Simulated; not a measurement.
Reaction (formal exchange of groups at a C–C bond): `Cc1ccncc1C` + `[GeH3][CH]=[Se]` → `C[C]([GeH3])=[Se]` + `Cc1cccnc1`

Computed with an electronic-structure code on PBE0-D4/def2-TZVP structures; ΔE is electronic, products minus reactants. CBS: MP2 limit from def2 TZ/QZ plus the TZ coupled-cluster correction, frozen cores. DFT in def2-TZVPP. For Ge, Se outer-core shells are correlated without core-valence functions, which leaves a few kJ/mol of doubt a bond. Scalar relativity is left out up to krypton.

`Cc1ccncc1C`:

Cartesian coordinates in Å:
```
C 0.386 -0.889 1.692
C -0.192 -0.501 0.370
C -1.236 -1.218 -0.199
C -1.748 -0.831 -1.426
N -1.290 0.210 -2.110
C -0.292 0.893 -1.563
C 0.300 0.599 -0.341
C 1.421 1.437 0.183
H 1.451 -1.123 1.603
H -0.121 -1.761 2.104
H 0.304 -0.072 2.415
H -1.650 -2.078 0.315
H -2.565 -1.386 -1.879
H 0.073 1.744 -2.136
H 1.664 2.241 -0.514
H 1.168 1.892 1.145
H 2.327 0.844 0.341
```

`[GeH3][CH]=[Se]`:

Z-matrix (Å, degrees):
```
Ge
C 1 1.953
H 1 1.539 2 108.9
H 1 1.530 2 108.8 3 121.3
H 1 1.539 2 108.6 3 -117.8
Se 2 1.750 1 124.7 3 -123.8
H 2 1.091 1 117.4 3 56.3
```

`C[C]([GeH3])=[Se]`:

```xyz
10

C     0.502    0.595    1.242
C    -0.560    0.411    0.217
Ge   -0.149   -0.792   -1.283
Se   -2.124    1.215    0.301
H     0.195    1.277    2.035
H     1.417    0.975    0.770
H     0.772   -0.374    1.680
H    -1.344   -0.867   -2.233
H     0.191   -2.184   -0.715
H     1.099   -0.257   -2.012
```

`Cc1cccnc1`:

Z-matrix (Å, degrees):
```
C
C 1 1.496
H 1 1.091 2 111.1
H 1 1.093 2 111.2 3 -120.2
H 1 1.093 2 111.2 3 120.2
C 2 1.390 1 122.0 3 180.0
C 2 1.391 1 121.3 3 0.0
C 6 1.383 2 119.5 1 180.0
H 6 1.086 2 120.1 1 0.0
N 7 1.328 2 124.6 1 -180.0
H 7 1.088 2 119.4 1 -0.0
C 8 1.387 6 118.5 2 0.0
H 8 1.084 6 121.1 2 -180.0
H 12 1.087 8 120.5 6 -180.0
```

```tsv
species	r2SCAN energy (Eh)
`Cc1ccncc1C`	-326.84593
`[GeH3][CH]=[Se]`	-4518.98655
`C[C]([GeH3])=[Se]`	-4558.29919
`Cc1cccnc1`	-287.53748
```

Work out ΔE.

ΔE = (-4558.29919) + (-287.53748) − (-326.84593) − (-4518.98655) = -0.00419 Eh = -0.11 eV. CCSD(T)/CBS gives -0.08 eV.

Largest T1 diagnostic among the species: 0.014.

Leaving LDA and LC-ωPBE aside and taking each functional with its dispersion term where it has one, the values, not all of them listed here, spread over 0.04 eV, from r2SCAN-D4 to ωB97X-V. At CCSD(T), def2-SVP lies +0.05 eV from the extrapolated value and def2-TZVPP +0.02 eV.

Wall times of runs on species here (7 to 17 atoms): PBE0-D4/def2-TZVPP single point (4 runs), 4 to 16 s each on 2 threads, plus one NVIDIA H100 GPU for 2 of the runs; r2SCAN-D4/def2-TZVPP single point (4 runs), 6 to 19 s each on 2 threads, plus one NVIDIA H100 GPU for 2 of the runs; CCSD(T)/def2-TZVPP single point (4 runs), 7.5 s to 1.7 min each on 2 threads, plus one NVIDIA H100 GPU for 3 of the runs; PBE0-D4/def2-TZVP vibrational analysis (3 runs), 91 s to 2.9 min each on 2 threads, plus one NVIDIA H100 GPU for 2 of the runs. They ran on AMD EPYC 7R13 or Arm Neoverse V1. The hosts and some GPUs were shared, so the times are rough. The program was a development build.
